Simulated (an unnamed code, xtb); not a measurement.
One start relaxed at several levels (xtb for GFN2-xTB, else the unnamed code in def2-TZVP; the unnamed code runs restricted): ethylmethylamine (intended: SMILES CCNC), positions of C2 and N3 exchanged.

```xyz
13

C      0.1940    -1.2050     1.4104
C     -0.5816     0.5359    -0.1180
N      0.3959    -0.5219     0.0654
C     -0.4222     1.2430    -1.3696
H     -0.8192    -1.5920     1.4792
H      0.8966    -2.0256     1.5255
H      0.3487    -0.4987     2.2241
H      1.4345    -0.1479    -0.0109
H      0.2460    -1.2452    -0.7433
H     -0.5123     1.1922     0.6564
H     -1.1680     2.0338    -1.4299
H     -0.5909     0.5432    -2.1889
H      0.5785     1.6880    -1.5005
```
Charge 0, spin multiplicity 1.

Bonds are judged by distance (1.2 times the sum of covalent radii, 1.32 for bridging hydrogen, 1.5 where pieces are held stiffly; atoms across a flat four-ring of two O, N, S or halogen bridges, and doubly bridged s-block atoms, are not joined).

| level | first stationary point | lowering from it (kcal/mol) | final structure | point group | C–C bonds (Å) | C–N bonds (Å) | C–H bonds (Å) | lowest mode (cm⁻¹) | rough cost (core-s, shared machine) |
|---|---|---|---|---|---|---|---|---|---|
| GFN2-xTB | minimum | 0.0 | lost C–C, C–H, C–H, N–C …; formed C–N, C–C, C–H, N–H … (bonds: 1 C–C, 7 C–H, 2 C–N, 2 H–N) | C1 | 1.521 | 1.463 to 1.538 | 1.087 to 1.113 | 108 | - |
| B3LYP (VWN5)-D3(BJ) | minimum | 0.0 | lost C–C, C–H, C–H, N–C …; formed C–N, C–C, C–H, N–H … (bonds: 1 C–C, 7 C–H, 2 C–N, 2 H–N) | C1 | ? | ? | ? | ? | 500 |

Q: Estimate the withheld B3LYP (VWN5)-D3(BJ) entries.

A: 
- B3LYP (VWN5)-D3(BJ), C–C bonds (Å): 1.510
- B3LYP (VWN5)-D3(BJ), C–N bonds (Å): 1.481 to 1.511
- B3LYP (VWN5)-D3(BJ), C–H bonds (Å): 1.086 to 1.117
- B3LYP (VWN5)-D3(BJ), lowest mode (cm⁻¹): 122

GFN2-xTB: Another start of this set ends 73.0 kcal/mol lower at this level (the intended structure, SMILES CCNC; C1).
B3LYP (VWN5)-D3(BJ): Another start of this set ends 62.2 kcal/mol lower at this level (the intended structure, SMILES CCNC; C1).
